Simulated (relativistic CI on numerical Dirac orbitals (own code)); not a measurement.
Radial Dirac CI calculation of Db III.

Command:

```sh
python run_levels.py task.json out
```

Input:

```
atom Db  Z=105  charge=2  electrons=103
nucleus A=268  rms_radius_fm=5.9599
hamiltonian dirac-coulomb  breit=on  qed=on  c_scale=1
orbitals kli  potential=per-configuration
slater_scale 1
correlation none
mixing on
grid step=0.0125 r_max=107.9
scf mixing=1.8 start=green max_iterations=81 tolerance=2e-08 node_fill=0.05
configurations
  [Rn] 5f14 6d2 7s
  [Rn] 5f14 6d 7s2
  [Rn] 5f14 6d3
end
```

Output:

```
SCF 1: [Rn] 5f14 6d2 7s
 iter      energy (Ha)   residual   last orbital (Ha)
    1    -39631.908841   3.17e+00     -1.54263
    2    -38223.536276   5.32e+01     -0.34551
    3    -39653.163065   2.38e+00     -2.83734
    4    -39692.630712   1.34e+00     -1.62028
    5    -39696.394496   8.33e-01     -1.57279
    6    -39696.668355   7.29e-01     -1.45571
    7    -39696.767692   6.80e-01     -1.41093
    8    -39696.733573   7.04e-01     -1.45511
    9    -39697.284609   1.00e-01     -0.83150
   10    -39697.259784   2.12e-01     -1.04944
   11    -39697.286221   9.99e-02     -0.82785
   12    -39697.293544   9.89e-02     -0.79645
   13    -39697.294890   1.00e-01     -0.78542
   14    -39697.296810   1.07e-01     -0.75524
   15    -39697.275744   4.95e-02     -0.99806
   16    -39697.272939   6.58e-02     -1.06371
   17    -39697.302138   1.34e-02     -0.92286
   18    -39697.302734   2.75e-03     -0.92374
   19    -39697.303336   2.17e-03     -0.92337
   20    -39697.302790   6.46e-04     -0.92289
   21    -39697.302809   3.26e-05     -0.92319
   22    -39697.302829   1.38e-05     -0.92320
   23    -39697.302822   1.03e-05     -0.92320
   24    -39697.302823   1.32e-06     -0.92320
   25    -39697.302822   8.35e-07     -0.92320
   26    -39697.302822   8.02e-08     -0.92320
   27    -39697.302822   4.14e-08     -0.92320
   28    -39697.302822   2.30e-08     -0.92320
   29    -39697.302822   1.34e-09     -0.92320
SCF 2: [Rn] 5f14 6d 7s2
 iter      energy (Ha)   residual   last orbital (Ha)
    1    -39633.097889   3.14e+00     -1.54263
    2    -38901.471654   4.23e+01     -0.35674
    3    -39658.320651   2.17e+00     -2.67952
    4    -39694.331040   1.12e+00     -1.52895
    5    -39696.956186   6.16e-01     -1.44753
    6    -39697.055306   5.35e-01     -1.34324
    7    -39697.158035   4.36e-01     -1.25068
    8    -39697.142649   4.53e-01     -1.27164
    9    -39697.336850   3.99e-02     -0.89004
   10    -39697.335672   3.44e-02     -0.90003
   11    -39697.331657   7.90e-02     -0.85150
   12    -39697.332914   7.83e-02     -0.84776
   13    -39697.331700   8.26e-02     -0.84190
   14    -39697.330579   8.65e-02     -0.83560
   15    -39697.324112   4.98e-02     -0.91144
   16    -39697.342648   3.87e-02     -0.98458
   17    -39697.331502   2.51e-02     -0.97062
   18    -39697.335809   4.09e-03     -0.96976
   19    -39697.339015   7.14e-03     -0.97033
   20    -39697.337329   9.45e-05     -0.96962
   21    -39697.337246   1.93e-04     -0.96961
   22    -39697.337288   5.48e-05     -0.96960
   23    -39697.337320   6.34e-05     -0.96960
   24    -39697.337298   3.10e-06     -0.96960
   25    -39697.337300   8.56e-07     -0.96960
   26    -39697.337300   1.88e-07     -0.96960
   27    -39697.337300   8.47e-08     -0.96960
   28    -39697.337300   6.11e-08     -0.96960
   29    -39697.337300   8.35e-09     -0.96960
SCF 3: [Rn] 5f14 6d3
 iter      energy (Ha)   residual   last orbital (Ha)
    1    -39630.637538   3.18e+00     -2.08265
    2    -38226.549015   5.67e+01     -0.24334
    3    -39653.755338   2.37e+00     -3.18907
    4    -39692.547495   1.33e+00     -1.78472
    5    -39696.307237   8.21e-01     -1.70756
    6    -39696.584002   7.16e-01     -1.55382
    7    -39696.761493   6.25e-01     -1.44744
    8    -39696.735854   6.43e-01     -1.47784
    9    -39697.216108   5.73e-02     -0.75282
   10    -39697.118161   3.49e-01     -1.15237
   11    -39697.230605   5.58e-03     -0.77844
   12    -39697.231135   1.14e-02     -0.78019
   13    -39697.230298   8.10e-04     -0.77383
   14    -39697.230233   4.10e-04     -0.77367
   15    -39697.230186   6.22e-05     -0.77350
   16    -39697.230181   1.22e-05     -0.77348
   17    -39697.230179   5.02e-07     -0.77347
   18    -39697.230179   1.84e-07     -0.77347
   19    -39697.230179   9.95e-09     -0.77347
orbital energies (Ha): 5f5/2 -1.7324  5f7/2 -1.6119  6s -3.8649  6p1/2 -2.8146  6p3/2 -1.9724  6d3/2 -0.8775  6d5/2 -0.8235  7s -0.9232
configuration averages (Ha): Dirac-Coulomb, Breit, QED
  6d2 7s                      -39697.302822   61.733896   44.443153
  6d 7s2                      -39697.337300   61.734850   44.444809
  6d3                         -39697.230179   61.732952   44.441545
levels: no., configuration, term, J, E (cm-1), weight
   1 6d 7s2                 2D   3/2              0.0  0.40
   2 6d2 7s                 4F   5/2           4097.0  0.65
   3 6d2 7s                 4F   3/2           4213.3  0.65
   4 6d 7s2                 2D   5/2           8987.7  0.41
   5 6d2 7s                 4F   7/2           9593.1  0.97
   6 6d2 7s                 4F   9/2          14219.6  0.92
   7 6d2 7s                 4P   1/2          15105.3  0.77
   8 6d3                    4F   3/2          16806.6  0.54
   9 6d2 7s                 4P   3/2          17944.7  0.92
  10 6d3                    2P   1/2          18153.5  0.40
  11 6d3                    4F   3/2          19487.5  0.35
  12 6d2 7s                 4P   5/2          19646.8  0.61
  13 6d3                    4F   5/2          20649.3  0.43
  14 6d3                    4F   5/2          21493.0  0.50
lowest total energy -39591.226883 Ha
end: converged
```

Against the reference input this run has: SCF mixing 1.8. The reference run ends at -39591.226883 Ha with Breit and QED terms. The iteration limit was 81 against 150. The change (SCF mixing 1.8) leaves the energy and the levels as they were.

With so few configurations and no correlation the model can put configurations in the wrong order; the tabulated ground configuration is [Rn] 5f14 6d2 7s.
